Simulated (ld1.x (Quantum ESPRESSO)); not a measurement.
Building the ultrasoft potential for Tc (Z = 43) (LDA (PZ), scalar-relativistic).

```
Element                 : Tc (Z = 43)
Generator               : ld1.x (Quantum ESPRESSO) 7.5
Type                    : ultrasoft
Functional              : LDA (PZ)
Relativity              : scalar-relativistic
Frozen core             : [Ar] 3d10
Valence charge          : 15
Reference configuration : 4s2 4p6 4d5.5 5s1.5 5p0
Partial waves           : 4s (bound): rcut 1.35, rcutus 1.80 bohr; 5s (bound): rcut 1.35, rcutus 1.80 bohr; 4p (bound): rcut 1.55, rcutus 1.65 bohr; 5p (bound, empty): rcut 1.55, rcutus 1.65 bohr; 4d (bound): rcut 2.15, rcutus 2.60 bohr; 4d channel at 3.55 Ry: rcut 2.15, rcutus 2.60 bohr
Local potential         : all-electron potential smoothed inside 1.90 bohr (lloc = -1)
Core correction         : a·sin(br)/r model core inside 1.10 bohr
Augmentation charge     : built from norm-conserving waves at rcut, not smoothed further
```

All-electron outer shells of the reference configuration (LDA (PZ), scalar-relativistic, ld1.x):

| shell | level (eV) | outermost node (bohr) | outermost maximum (bohr) |
| --- | --- | --- | --- |
| 3p | -413.90 | 0.16 | 0.36 |
| 3d | -248.48 | – | 0.31 |
| 4s | -71.83 | 0.50 | 0.95 |
| 4p | -43.92 | 0.51 | 1.03 |
| 4d | -5.69 | 0.50 | 1.29 |
| 5s | -4.84 | 1.28 | 2.76 |
| 5p | -1.31 | 1.46 | 3.77 |

Q: Does the generator finish with these settings?

A: No. ld1.x (Quantum ESPRESSO) 7.5 stopped with "chargeps: negative rho": the pseudo-density turned negative during the self-consistent test, most likely because a state had been found with a wrong node count and its wave set to zero before. Before that it printed "Warning: n=1, l=0 expected 0 nodes, found 1".

Time and hardware: the calculation behind this lasted 1.2 s of wall time on one thread (processor not recorded).
